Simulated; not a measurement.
Isolated molecules relaxed with PBE0-D4/def2-TZVP; ΔE leaves out vibrations. CBS: MP2 limit from def2 TZ/QZ plus the TZ coupled-cluster correction, frozen cores. This one scheme is used for every species. DFT in def2-TZVPP. B3LYP here is the variant with VWN-RPA as its local correlation; programs differ in this. HSE06 is defined as in plane-wave codes. For Ge outer-core shells are correlated without core-valence functions, which leaves a few kJ/mol of doubt a bond. Scalar relativity is left out up to krypton. Each species was taken in one conformer, which may not be the lowest.

Reaction (hydrogenolysis of a C–N bond): `NC[S][GeH3]` + H₂ → `C[S][GeH3]` + NH₃

`NC[S][GeH3]`:

```xyz
11

N    -1.105    0.874   -0.251
C    -0.147    1.020    0.819
S     0.419   -0.602    1.412
Ge    0.880   -1.489   -0.575
H    -1.343    1.771   -0.656
H    -1.954    0.434    0.082
H    -0.516    1.530    1.718
H     0.711    1.581    0.443
H     1.605   -0.438   -1.431
H     1.818   -2.669   -0.265
H    -0.369   -2.012   -1.296
```

H₂:

```xyz
2

H    -0.281    0.134   -0.206
H     0.281   -0.134    0.206
```

`C[S][GeH3]`:

```xyz
9

C    -0.451    1.330   -0.662
S     0.941    0.875    0.407
Ge    0.493   -1.274    0.676
H    -0.425    0.779   -1.603
H    -0.347    2.393   -0.876
H    -1.406    1.165   -0.162
H     1.597   -1.842    1.576
H     0.485   -1.983   -0.691
H    -0.888   -1.444    1.334
```

NH₃:

Cartesian coordinates in Å:
```
N 0.258 -0.065 -0.093
H -0.178 -0.847 0.379
H 0.277 0.706 0.564
H -0.357 0.206 -0.850
```

Task: Is it downhill or uphill in electronic energy at CCSD(T)/CBS, and by how much? (Best estimate.)

Result: The calculation gave: Downhill: ΔE = -87.1 kJ/mol.

Task: What do these levels give: B97M-V, B3LYP-D4, HSE06-D4, ωB97M-V, r2SCAN, PBE0, RPA@PBE/def2-TZVPP, CCSD/def2-SVP, HF/def2-TZVPP, CCSD(T)/def2-TZVPP, HF/def2-QZVPP, MP2/CBS(def2)? (Best estimate.)

Result: Computed: B97M-V -90.7, B3LYP-D4 -85.0, HSE06-D4 -85.2, ωB97M-V -84.7, r2SCAN -86.2, PBE0 -90.3, RPA@PBE/def2-TZVPP -83.0, CCSD/def2-SVP -76.7, HF/def2-TZVPP -104.5, CCSD(T)/def2-TZVPP -86.0, HF/def2-QZVPP -105.4, MP2/CBS(def2) -84.7 kJ/mol.

Largest T1 diagnostic among the species: 0.011.

From r2SCAN to r2SCAN0 (25 % exact exchange), in def2-TZVPP and without D4, ΔE moves by −3.1 kJ/mol. At CCSD(T), def2-SVP lies +14.5 kJ/mol from the extrapolated value and def2-TZVPP +1.1 kJ/mol.

Wall-clock times of runs on species here (2 to 11 atoms): PBE0-D4/def2-TZVPP single point (4 runs), 0.05 to 2 s each on 2 to 4 threads; B3LYP-D4/def2-TZVPP single point (4 runs), 0.1 to 3.4 s each on 2 to 4 threads; wB97M-V/def2-TZVPP single point (4 runs), 0.15 to 8 s each on 2 to 4 threads; CCSD(T)/def2-QZVPP single point (2 runs), 0.15 to 10 s each on 2 threads; MP2/def2-QZVPP single point (2 runs), 14 to 17 s each on 2 to 4 threads; PBE0-D4/def2-TZVP vibrational analysis (4 runs), 0.15 to 96 s each on 2 to 4 threads. They ran on AMD EPYC 7R13 or Intel Xeon 6975P-C (where recorded). Some hosts were shared, and the program was a development build.
